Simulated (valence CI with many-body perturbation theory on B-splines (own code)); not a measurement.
## E1 line list for Ts XIII

Level of theory: configuration interaction combined with many-body perturbation theory (CI+MBPT): five valence electrons over a frozen Dirac-Fock core [Rn] 5f14, radial functions for each j: 7 s, 7 p, 8 d, 6 f, 4 g, 1 h, with the one-electron correlation potential Σ1 (screened to all orders), the two-electron term Σ2, the three-electron term Σ3, Breit, model QED; selected single and double excitations, second order for the rest, scaled by the run's own slope (own B-spline code, finite nucleus).

No measured levels were compared; by estimate terms of the open shell hold to 2 to 4 % of their energy, and close levels can change places. Among the levels kept, up to 1200 cm⁻¹ of a level comes from second order outside the variational space, and about a tenth of that is noise between levels of different J, which matters for small intervals. Excitations out of the core, of the other parity, are not computed and may begin above about 47.8 eV (a cautious bound); beyond it only levels of the ground parity were kept, without lifetimes. The start configuration was taken from a lighter ion of the sequence.

Lines 1 to 50 of 386 in falling wavelength, among levels below 47.763 eV, chosen from the strongest by gf and those to the six lowest levels. Wavelengths and rates use the calculated energies, so an error of 2000 cm⁻¹ moves a line at 2486 nm by 50 % and its rate by three times that or more. Electric multipoles are in the length gauge, E1 and E2 with the static RPA response of the core. Weak lines are less certain than strong ones. Lines between different terms over intervals too small for the method are left out, as are lines whose strength nearly cancels.

Levels are named by their leading jj configuration (3d3/2^4 stands for four electrons in 3d with j = 3/2), which in mixed levels can hold well under half, so a name can repeat and another be missing. Letters in brackets count levels of one name in rising energy.

```
λ vac (nm)                            Upper                            Lower   A (s⁻¹)  S (a.u.)
      2486      (6d3/2^3 6d5/2 7p1/2) J=1/2   (6d3/2^2 6d5/2^2 7s) J=1/2 [c]  4.64e+00  7.04e-05
      2413     (6d3/2 6d5/2^3 7s) J=3/2 [a]      (6d3/2^3 6d5/2 7p1/2) J=1/2  7.59e-02  2.11e-06
      2367      (6d3/2^3 6d5/2 7p1/2) J=9/2    (6d3/2 6d5/2^3 7s) J=11/2 [b]  1.28e+00  8.38e-05
      2184      (6d3/2^3 6d5/2 7p1/2) J=9/2     (6d3/2 6d5/2^3 7s) J=9/2 [b]  6.39e+00  3.29e-04
      2114     (6d3/2 6d5/2^3 7s) J=1/2 [a]      (6d3/2^3 6d5/2 7p1/2) J=1/2  1.94e-03  1.81e-08
      2007     (6d3/2 6d5/2^3 7s) J=3/2 [c]  (6d3/2^3 6d5/2 7p1/2) J=3/2 [b]  2.47e+00  3.94e-05
      1976      (6d3/2^3 6d5/2 7p1/2) J=7/2     (6d3/2 6d5/2^3 7s) J=7/2 [c]  1.48e+00  4.50e-05
      1860   (6d3/2^2 6d5/2^2 7s) J=3/2 [c]            (6d3/2^4 7p1/2) J=1/2  7.44e+00  9.46e-05
      1688     (6d3/2 6d5/2^3 7s) J=1/2 [b]  (6d3/2^3 6d5/2 7p1/2) J=3/2 [b]  5.01e+00  2.37e-05
      1675      (6d3/2^3 6d5/2 7p1/2) J=5/2     (6d3/2 6d5/2^3 7s) J=5/2 [b]  3.92e+00  5.46e-05
      1625      (6d3/2^3 6d5/2 7p1/2) J=7/2     (6d3/2 6d5/2^3 7s) J=9/2 [b]  4.03e+00  6.84e-05
      1599     (6d3/2 6d5/2^3 7s) J=5/2 [b]  (6d3/2^3 6d5/2 7p1/2) J=3/2 [a]  9.74e-01  1.18e-05
      1501  (6d3/2^3 6d5/2 7p1/2) J=3/2 [b]     (6d3/2 6d5/2^3 7s) J=3/2 [b]  9.17e+00  6.12e-05
      1287      (6d3/2^3 6d5/2 7p1/2) J=7/2     (6d3/2 6d5/2^3 7s) J=5/2 [b]  2.31e-01  1.94e-06
      1136            (6d3/2^4 7p1/2) J=1/2   (6d3/2^2 6d5/2^2 7s) J=3/2 [b]  8.41e+00  1.22e-05
      1064     (6d3/2 6d5/2^3 7s) J=7/2 [d]      (6d3/2^3 6d5/2 7p1/2) J=7/2  6.60e-01  3.14e-06
      1010     (6d3/2 6d5/2^3 7s) J=3/2 [c]      (6d3/2^3 6d5/2 7p1/2) J=5/2  2.51e+01  5.11e-05
     969.7  (6d3/2^3 6d5/2 7p1/2) J=3/2 [a]   (6d3/2^2 6d5/2^2 7s) J=1/2 [c]  1.33e+02  2.39e-04
     953.9     (6d3/2 6d5/2^3 7s) J=3/2 [b]  (6d3/2^3 6d5/2 7p1/2) J=3/2 [a]  1.90e+00  3.25e-06
     918.3  (6d3/2^3 6d5/2 7p1/2) J=3/2 [b]     (6d3/2 6d5/2^3 7s) J=5/2 [b]  3.36e+01  5.13e-05
     911.3     (6d3/2 6d5/2^3 7s) J=7/2 [d]      (6d3/2^3 6d5/2 7p1/2) J=9/2  5.78e+00  1.73e-05
     892.8     (6d3/2 6d5/2^3 7s) J=7/2 [d]      (6d3/2^3 6d5/2 7p1/2) J=5/2  8.68e-01  2.44e-06
     828.5     (6d3/2 6d5/2^3 7s) J=5/2 [d]  (6d3/2^3 6d5/2 7p1/2) J=3/2 [b]  4.16e+00  7.00e-06
     801.0     (6d3/2 6d5/2^3 7s) J=9/2 [c]      (6d3/2^3 6d5/2 7p1/2) J=7/2  1.44e+00  3.66e-06
     797.3   (6d3/2^2 6d5/2^2 7s) J=3/2 [d]            (6d3/2^4 7p1/2) J=1/2  1.13e+02  1.13e-04
     796.8      (6d3/2^3 6d5/2 7p1/2) J=5/2     (6d3/2 6d5/2^3 7s) J=7/2 [b]  2.81e+01  4.20e-05
     782.7      (6d3/2^3 6d5/2 7p1/2) J=9/2     (6d3/2 6d5/2^3 7s) J=7/2 [b]  8.80e+00  2.08e-05
     752.5      (6d3/2^3 6d5/2 7p1/2) J=5/2     (6d3/2 6d5/2^3 7s) J=5/2 [a]  2.80e+01  3.53e-05
     737.9     (6d3/2 6d5/2^3 7s) J=5/2 [e]  (6d3/2^3 6d5/2 7p1/2) J=3/2 [b]  1.36e+01  1.61e-05
     711.3     (6d3/2 6d5/2^3 7s) J=9/2 [c]      (6d3/2^3 6d5/2 7p1/2) J=9/2  4.60e+01  8.17e-05
     696.8      (6d3/2^3 6d5/2 7p1/2) J=7/2     (6d3/2 6d5/2^3 7s) J=7/2 [b]  7.51e+01  1.00e-04
     695.9      (6d3/2^3 6d5/2 7p1/2) J=5/2     (6d3/2 6d5/2^3 7s) J=3/2 [a]  3.03e+00  3.03e-06
     685.4      (6d3/2^3 6d5/2 7p1/2) J=1/2   (6d3/2^2 6d5/2^2 7s) J=3/2 [e]  4.35e+02  1.38e-04
     662.6      (6d3/2^3 6d5/2 7p1/2) J=7/2     (6d3/2 6d5/2^3 7s) J=5/2 [a]  2.10e+00  2.41e-06
     658.3     (6d3/2 6d5/2^3 7s) J=5/2 [d]      (6d3/2^3 6d5/2 7p1/2) J=7/2  1.35e+02  1.14e-04
     637.0     (6d3/2 6d5/2^3 7s) J=5/2 [c]  (6d3/2^3 6d5/2 7p1/2) J=3/2 [a]  2.45e+01  1.88e-05
     619.1     (6d3/2 6d5/2^3 7s) J=1/2 [c]  (6d3/2^3 6d5/2 7p1/2) J=3/2 [b]  5.56e+02  1.30e-04
     612.5            (6d3/2^4 7p1/2) J=1/2   (6d3/2^2 6d5/2^2 7s) J=3/2 [a]  2.67e+01  6.06e-06
     599.8     (6d3/2 6d5/2^3 7s) J=5/2 [e]      (6d3/2^3 6d5/2 7p1/2) J=7/2  2.96e+01  1.89e-05
     596.2     (6d3/2 6d5/2^3 7s) J=3/2 [b]      (6d3/2^3 6d5/2 7p1/2) J=1/2  1.62e+01  6.79e-06
     588.5     (6d3/2 6d5/2^3 7s) J=5/2 [d]      (6d3/2^3 6d5/2 7p1/2) J=5/2  3.67e+00  2.22e-06
     549.1  (6d3/2^3 6d5/2 7p1/2) J=3/2 [b]     (6d3/2 6d5/2^3 7s) J=5/2 [a]  1.80e+02  5.88e-05
     541.3     (6d3/2 6d5/2^3 7s) J=5/2 [e]      (6d3/2^3 6d5/2 7p1/2) J=5/2  2.86e+00  1.34e-06
     534.6  (6d3/2^3 6d5/2 7p1/2) J=3/2 [b]     (6d3/2 6d5/2^3 7s) J=1/2 [a]  2.05e+02  6.20e-05
     529.5     (6d3/2 6d5/2^3 7s) J=7/2 [e]      (6d3/2^3 6d5/2 7p1/2) J=7/2  5.79e+02  3.39e-04
     518.4  (6d3/2^3 6d5/2 7p1/2) J=3/2 [b]     (6d3/2 6d5/2^3 7s) J=3/2 [a]  2.27e-02  6.23e-09
     511.0      (6d3/2^3 6d5/2 7p1/2) J=9/2    (6d3/2 6d5/2^3 7s) J=11/2 [a]  2.64e+01  1.74e-05
     498.4     (6d3/2 6d5/2^3 7s) J=3/2 [d]  (6d3/2^3 6d5/2 7p1/2) J=3/2 [b]  3.27e-01  8.00e-08
     488.7     (6d3/2 6d5/2^3 7s) J=7/2 [e]      (6d3/2^3 6d5/2 7p1/2) J=9/2  2.01e+02  9.26e-05
     483.4     (6d3/2 6d5/2^3 7s) J=7/2 [e]      (6d3/2^3 6d5/2 7p1/2) J=5/2  6.80e+01  3.03e-05
```

Time and hardware: the calculation behind this took 23 min on one thread of Intel Xeon at 2.3 GHz. The host was shared with other jobs.
